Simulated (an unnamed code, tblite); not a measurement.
Forces on cis-NiCl2(CO)2 (NiC2Cl2O2) at its PBE0-D4/def2-SVP geometry. The state is a singlet with charge 0.

The xTB rows come from tblite. The restricted singlet is unstable towards broken spin symmetry in Hartree–Fock (as tested in another run); at PBE-D4/def2-TZVP this wasn't settled. No other spin state of charge 0 was run. Another isomer (singlet) lies 0.22 eV lower at PBE0-D4/def2-TZVP; other spin states weren't run for this one.

GFN1-xTB (tblite), largest force 1.06 eV/Å:

```xyz
7
positions Å, forces eV/Å
C     1.293   -0.827   -0.297   -0.748    0.753    0.002
C    -1.180   -0.362    0.960    0.629    0.493   -0.698
Cl   -1.593    1.877   -0.163    0.570   -0.627    0.031
Cl    1.288    1.334   -1.628   -0.469   -0.432    0.560
Ni   -0.036    0.377   -0.210    0.052   -0.548    0.306
O     2.134   -1.579   -0.358   -0.054    0.187   -0.082
O    -1.906   -0.818    1.695    0.020    0.173   -0.119
```

GFN2-xTB (tblite), largest force 1.05 eV/Å:

```
C -0.601 0.752 -0.089
C 0.477 0.549 -0.637
Cl 0.635 -0.830 0.116
Cl -0.497 -0.617 0.691
Ni -0.007 0.073 -0.041
O 0.261 -0.014 -0.155
O -0.268 0.086 0.114
```

PBE-D4/def2-TZVP (unnamed code), largest force 1.88 eV/Å:

```
C -1.382 1.267 0.081
C 1.187 0.783 -1.224
Cl -0.056 0.086 -0.018
Cl 0.041 0.068 -0.067
Ni 0.053 -0.558 0.311
O 1.094 -1.014 -0.057
O -0.937 -0.631 0.975
```

Wall-clock times with 7 atoms in the input: PBE-D4/def2-TZVP single point in the unnamed code, 3.5 s on 4 threads, on Arm Neoverse V2. The hosts were shared, and the unnamed code was a development build.
